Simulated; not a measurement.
Reactions of CH8O4Si2, SMILES `CO[SiH](O)[SiH](O)O`.

Program: an electronic-structure code. Geometries: PBE0-D4/def2-TZVP. ΔE: electronic, gas phase. CBS: MP2 limit from def2 TZ/QZ plus the TZ coupled-cluster correction, frozen cores. This one scheme is used for every species. DFT in def2-TZVPP. B3LYP here is the variant with VWN-RPA as its local correlation; programs differ in this. For Ga outer-core shells are correlated without core-valence functions, which leaves a few kJ/mol of doubt a bond. Scalar relativity is left out up to krypton. Each species was taken in one conformer, which may not be the lowest.

```
                                                                               reaction  ωB97X-V (kJ/mol)  B3LYP-D4 (kJ/mol)  CCSD/CBS(def2) (kJ/mol)
`CO[SiH](O)[SiH](O)O` + `C=C[SiH2][SiH2]O` → `C=C[SiH2][SiH](O)O` + `CO[SiH](O)[SiH2]O`                -4                 -3                       -2
                `CO[SiH](O)[SiH](O)O` + `CO[SiH3]` → `CO[SiH](O)O[SiH3]` + `C[SiH](O)O`              -264               -264                     -280
            `CO[SiH](O)[SiH](O)O` + `CC#C[SiH3]` → `CO[SiH](C)O` + `O[SiH](O)C#C[SiH3]`               -88                -86                      -97
                   `CO[SiH](O)[SiH](O)O` + `O[SiH3]` → `CO[SiH](O)O[SiH3]` + `O[SiH2]O`              -164               -164                     -173
              `CO[SiH](O)[SiH](O)O` + `[CH3][GaH2]` → `CO[SiH](O)[GaH2]` + `C[SiH](O)O`               -47                -48                      -47
                      `CO[SiH](O)[SiH](O)O` + `ClCCl` → `CO[SiH](O)Cl` + `O[SiH](O)CCl`              -214               -210                     -222
 `CO[SiH](O)[SiH](O)O` + `[AlH2][NH][SiH3]` → `CO[SiH](O)[SiH2]O` + `O[SiH2][NH][AlH2]`                 0                  1                       -1
```

Problem. Give the CCSD(T)/CBS values in the same order. (Best estimate.)

Solution. Computed: -3, -277, -98, -170, -47, -220, -1 kJ/mol.

Largest T1 diagnostic: 0.013, for `CO[SiH](O)[GaH2]`.

Wall times of runs on species here (5 to 15 atoms): PBE0-D4/def2-TZVPP single point (19 runs), 0.9 to 13 s each on 2 to 4 threads, plus one NVIDIA H100 GPU for 7 of the runs; PBE0-D4/def2-TZVP vibrational analysis (11 runs), 12 s to 2.7 min each on 2 to 4 threads, plus one NVIDIA H100 GPU for 2 of the runs. They ran on various AMD EPYC, Arm Neoverse and Intel Xeon processors (where recorded). Some hosts and some GPUs were shared, and the program was a development build.
